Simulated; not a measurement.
Results of a calculation; reference values are marked as such.
All-electron atom: Ne in [Ne]. Level of theory: non-relativistic Kohn-Sham, PBE, spin-polarised, spherical densities, point nucleus (a radial shooting solver on a logarithmic mesh with Libxc functionals).

Radial electron density D(r) = 4 pi r^2 rho(r):

```
   r/bohr * D(r) (the largest magnitude, 10.8, reaches the edge; | marks zero)
 0.007642 | *
 0.009409 |  *
  0.01159 |   *
  0.01438 |     *
   0.0177 |        *
   0.0218 |           *
  0.02705 |                *
  0.03331 |                      *
  0.04101 |                            *
  0.05089 |                                    *
  0.06266 |                                            *
  0.07777 |                                                  *
  0.09575 |                                                      *
   0.1179 |                                                      *
   0.1463 |                                                 *
   0.1801 |                                         *
   0.2218 |                                *
   0.2753 |                          *
   0.3389 |                          *
   0.4173 |                               *
   0.5179 |                                    *
   0.6376 |                                       *
    0.785 |                                     *
   0.9743 |                             *
      1.2 |                    *
    1.477 |           *
    1.833 |     *
    2.257 | *
    2.779 |*
    3.449 *
```

D(r) has 2 maxima, at r = 0.105, 0.643 bohr, and minima at 0.308 bohr, inside which lie 2.22 electrons.

Timing: the calculation behind this took 6.2 s of wall time on one thread (processor not recorded).
